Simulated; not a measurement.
Values are calculated unless marked as measured or tabulated.
All-electron atom: Ge IV in [Ar] 3d10 4s0.5 4d0.5 (fractional occupations, a model configuration). Code: a radial shooting solver on a logarithmic mesh with Libxc functionals. Model: scalar-relativistic Kohn-Sham, exchange-only PBE, spin-polarised, spherical densities, finite nucleus; open shells are filled with parallel spins first; Fermi nuclear charge, rms radius 4.0742 fm.

Normalised radial functions P(r) = r R(r), r in bohr:

```
   r/bohr * 3s down, o 3p down (the largest magnitude, 1.42, reaches the edge; | marks zero, & curves that meet)
 0.006326                             o    *
 0.007247                             o    *
  0.00837                             o     *
 0.009589                             |o    *
  0.01099                             |o     *
  0.01269                             |o     *
  0.01454                             |o      *
  0.01665                             | o     *
  0.01923                             | o     *
  0.02204                             | o     *
  0.02545                             |  o    *
  0.02916                             |   o   *
   0.0334                             |    o *
  0.03858                             |     &
   0.0442                             |    * o
  0.05104                             |  *    o
  0.05848                             |*       o
    0.067                           * |          o
  0.07737                        *    |           o
  0.08864                     *       |            o
   0.1016                  *          |             o
   0.1173                *            |             o
   0.1344               *             |            o
   0.1552               *             |          o
   0.1778                *            |       o
   0.2037                    *        |   o
   0.2352                         *  o|
   0.2695                       o     | *
   0.3088                 o           |        *
   0.3566            o                |               *
   0.4086       o                     |                     *
   0.4718    o                        |                         *
   0.5406   o                         |                          *
   0.6193    o                        |                         *
   0.7153       o                     |                      *
   0.8195          o                  |                  *
   0.9464              o              |             *
    1.084                  o          |        *
    1.242                      o      |     *
    1.435                         o   |  *
    1.644                          o  | *
    1.883                            o|*
    2.175                            o*
    2.491                             &
    2.877                             &
    3.297                             &
    3.777                             &
    4.362                             &
    4.997                             &
    5.725                             &
    6.612                             &
    7.575                             &
    8.748                             &
    10.02                             &
```

3s down: eigenvalue -203.38 eV, 2 radial nodes at r = 0.0607, 0.257 bohr, <r> = 0.624 bohr, 90 % of the charge inside 0.933 bohr. 3p down: eigenvalue -150.54 eV, 1 radial node at r = 0.231 bohr, <r> = 0.646 bohr, 90 % of the charge inside 0.993 bohr.

Timing: the calculation behind this took 0.16 s on one thread (processor not recorded).
